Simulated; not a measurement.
No I, 102 electrons, occupied as [Rn] 5f14 7s2. Calculated with a radial shooting solver on a logarithmic mesh with Libxc functionals: Dirac Kohn-Sham, BLYP, spin-unpolarised, spherical densities, point nucleus; speed of light set to 171.295 atomic units (1.25 times the physical value, a model run).

Spin-orbit splittings of the eigenvalues, e(l+1/2) - e(l-1/2), with zeta = 2 splitting/(2l+1) and mean radii in bohr:

shell  occ.  splitting (eV)  zeta (eV)  <r> j=l-1/2  <r> j=l+1/2
2p        6            3466       2311      0.04357      0.05054
3p        6           813.5      542.3       0.1278       0.1400
3d       10           183.1      73.22       0.1203       0.1241
4p        6           222.0      148.0       0.2869       0.3100
4d       10           46.33      18.53       0.3029       0.3099
4f       14           13.60      3.886       0.2912       0.2946
5p        6           58.15      38.77       0.6016       0.6506
5d       10           10.22      4.088       0.7074       0.7251
5f       14           1.598     0.4565        1.010        1.036
6p        6           8.161      5.441        1.487        1.672

The calculation behind this took 0.29 s on one thread (processor not recorded).
